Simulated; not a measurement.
Pu XLVI, 49 electrons, occupied as [Kr] 4d10 4f3. Method: scalar-relativistic Kohn-Sham, PBE, spin-unpolarised, spherical densities, point nucleus; computed with a radial shooting solver on a logarithmic mesh with Libxc functionals.

Radial electron density D(r) = 4 pi r^2 rho(r):

```
   r/bohr * D(r) (the largest magnitude, 186, reaches the edge; | marks zero)
 0.001013 |       *
 0.001151 |        *
 0.001308 |         *
 0.001487 |           *
  0.00169 |             *
 0.001921 |               *
 0.002183 |                 *
 0.002481 |                    *
  0.00282 |                      *
 0.003205 |                         *
 0.003642 |                            *
  0.00414 |                               *
 0.004705 |                                 *
 0.005348 |                                    *
 0.006078 |                                      *
 0.006908 |                                       *
 0.007851 |                                       *
 0.008923 |                                       *
  0.01014 |                                       *
  0.01153 |                                     *
   0.0131 |                                    *
  0.01489 |                                   *
  0.01692 |                                  *
  0.01923 |                                   *
  0.02186 |                                     *
  0.02484 |                                         *
  0.02824 |                                             *
  0.03235 |                                                  *
  0.03677 |                                                     *
  0.04179 |                                                      *
   0.0475 |                                                    *
  0.05398 |                                                 *
  0.06135 |                                             *
  0.06973 |                                           *
  0.07925 |                                           *
  0.09007 |                                              *
   0.1024 |                                                  *
   0.1164 |                                                  *
   0.1322 |                                               *
   0.1503 |                                       *
   0.1708 |                              *
   0.1942 |                         *
   0.2207 |                        *
   0.2508 |                          *
    0.285 |                           *
    0.324 |                         *
   0.3682 |                   *
   0.4185 |           *
   0.4756 |     *
   0.5406 |  *
   0.6144 |*
   0.6983 *
   0.7936 *
    0.902 *
    1.025 *
```

D(r) has 4 maxima, at r = 0.00817, 0.0411, 0.113, 0.283 bohr, and minima at 0.0167, 0.0732, 0.212 bohr, inside which lie 1.83, 10.93, 29.54 electrons.

Timing: the calculation behind this took 0.15 s of wall time on one thread (processor not recorded).
